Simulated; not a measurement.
All-electron atom: Mn IX in [Ne] 3s2 3p3 4f2 (not the ground configuration). Method: Dirac Kohn-Sham, PBEsol, spin-unpolarised, spherical densities, finite nucleus; open shells fill j = l - 1/2 first; Fermi nuclear charge, rms radius 3.7057 fm; computed with a radial shooting solver on a logarithmic mesh with Libxc functionals.

Normalised radial functions P(r) = r R(r) (large component), r in bohr:

```
   r/bohr * 3p1/2, o 3p3/2 (the largest magnitude, 1.19, reaches the edge; | marks zero, & curves that meet)
 0.004274                             &
 0.006275                             &
  0.00914                             &
  0.01331                             |&
  0.01939                             |o*
  0.02846                             |  &
  0.04146                             |    &
  0.06038                             |       &
  0.08794                             |           &
   0.1291                             |               &
    0.188                             |             &
   0.2739                             |   *o
   0.3989                *o           |
   0.5856  &                          |
   0.8529   &                         |
    1.242                &            |
    1.809                          &  |
    2.656                             &
    3.869                             &
    5.634                             &
```

3p1/2: eigenvalue -233.56 eV, 1 radial node at r = 0.305 bohr, <r> = 0.763 bohr, 90 % of the charge inside 1.14 bohr. 3p3/2: eigenvalue -231.73 eV, 1 radial node at r = 0.308 bohr, <r> = 0.768 bohr, 90 % of the charge inside 1.15 bohr.

The calculation behind this needed 0.08 s of wall time on one thread (processor not recorded).
